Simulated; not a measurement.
Results at the PBE0-D4/def2-TZVP geometry: HOMO–LUMO gap (ωB97M-V/def2-TZVPP) 11.28 eV; HOMO energy (B3LYP/def2-TZVPP) -7.34 eV; HOMO–LUMO gap (B3LYP/def2-TZVPP) 6.14 eV.

Each molecule was computed in one conformer, which needn't be the lowest.

(1) Which molecule gave them?
A. `O=CC[SiH](O)Cl`
B. `CO[Si]1(Cl)CO1`
C. `O/C=C(\O)[SiH2]Cl`
D. `CB(F)[SiH2]F`

Answers

(1) A. The others give `O/C=C(\O)[SiH2]Cl`: 10.44, -6.42, 5.95; `CO[Si]1(Cl)CO1`: 12.12, -7.48, 7.45; `CB(F)[SiH2]F`: 10.84, -7.84, 6.25.

B3LYP here is the variant with VWN-RPA as its local correlation; programs differ in this.

Wall-clock times of runs on species here: PBE0-D4/def2-TZVP relaxation (4 runs), 61 s to 3.8 min each. They ran on 4 threads of Arm Neoverse V1 or Intel Xeon Platinum 8488C. Shared hosts; development build.
